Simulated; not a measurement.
Reaction (formal exchange of groups at the Si–O bond): `NC(O)(F)O[SiH3]` + `C[SiH2]CF` → `C[SiH]([SiH3])CF` + `NC(O)(O)F`

Calculated with an electronic-structure code (gas phase, PBE0-D4/def2-TZVP geometries, no zero-point term in ΔE). CCSD(T)/CBS is the MP2 limit (def2-TZVPP, def2-QZVPP) plus CCSD(T) − MP2 in def2-TZVPP, frozen cores. DFT in def2-TZVPP. One conformer a species, not always the lowest.

`NC(O)(F)O[SiH3]`:

Cartesian coordinates in Å:
```
N -0.239 -0.087 -2.016
C 0.306 0.009 -0.710
O 0.735 -1.216 -0.259
F 1.388 0.858 -0.813
O -0.547 0.529 0.222
Si -0.363 0.338 1.870
H -1.116 -0.591 -1.980
H -0.406 0.838 -2.390
H 1.267 -1.610 -0.958
H -1.266 1.359 2.450
H -0.794 -1.013 2.300
H 1.038 0.585 2.286
```

`C[SiH2]CF`:

Cartesian coordinates in Å:
```
C -1.431 0.543 0.401
Si 0.363 0.101 0.662
C 1.095 -0.667 -0.910
F 0.945 0.208 -1.986
H -1.848 1.029 1.286
H -2.027 -0.348 0.189
H -1.531 1.228 -0.444
H 1.158 1.307 1.019
H 0.523 -0.911 1.745
H 0.590 -1.605 -1.167
H 2.162 -0.885 -0.796
```

`C[SiH]([SiH3])CF`:

```xyz
14

C     1.710    0.680   -0.381
Si    0.294   -0.220    0.451
Si   -0.902   -1.545   -1.065
C    -0.888    1.033    1.257
F    -1.467    1.839    0.277
H     2.283    1.259    0.347
H     1.326    1.368   -1.138
H     2.390   -0.020   -0.870
H     0.799   -1.080    1.564
H    -1.381   -0.733   -2.216
H    -0.033   -2.634   -1.593
H    -2.079   -2.168   -0.399
H    -0.359    1.686    1.959
H    -1.694    0.535    1.806
```

`NC(O)(O)F`:

Cartesian coordinates in Å:
```
N -0.737 0.919 -0.262
C 0.211 -0.118 -0.077
O -0.328 -1.368 -0.218
O 0.815 -0.043 1.153
F 1.172 0.060 -1.056
H -1.529 0.765 0.349
H -1.056 0.930 -1.222
H 0.331 -2.010 0.070
H 1.120 0.864 1.264
```

```tsv
level	ΔE (eV)
PBE-D4	0.58
ωB97X-V	0.82
MP2/def2-TZVPP	0.91
CCSD/CBS(def2)	0.87
```

**Question.** What does CCSD(T)/CBS give? (An estimate is asked.)

**Answer.** The program gave: +0.84 eV. The listed levels differ from it by -0.26, -0.02, 0.07, 0.03 eV.

Largest T1 diagnostic among the species: 0.012.

In def2-TZVPP, CCSD(T) changes the Hartree–Fock value by −0.24 eV (the triples alone add −0.03 eV) and MP2 changes it by −0.17 eV. From PBE to PBE0 (25 % exact exchange), in def2-TZVPP and without D4, ΔE moves by +0.07 eV.

CCSD(T)/CBS has its own doubt, a few kJ/mol and more with outer-core shells, so smaller differences from it don't rank the levels.

Wall times of runs on species here (9 to 14 atoms): PBE-D4/def2-TZVPP single point (4 runs), 1.2 to 4.5 s each on 2 to 4 threads; PBE0-D4/def2-TZVPP single point (4 runs), 1.5 to 4.2 s each on 2 to 4 threads; wB97X-V/def2-TZVPP single point (4 runs), 3.5 to 12 s each on 2 to 4 threads; MP2/def2-QZVPP single point (4 runs), 12 to 43 s each on 2 to 4 threads; PBE0-D4/def2-TZVP vibrational analysis (2 runs), 1.8 to 3.1 min each on 2 threads; CCSD(T)/def2-TZVPP single point (4 runs), 2 to 8.8 min each on 2 to 4 threads. They ran on various AMD EPYC and Arm Neoverse processors. The hosts were shared, so the times are rough. The program was a development build.
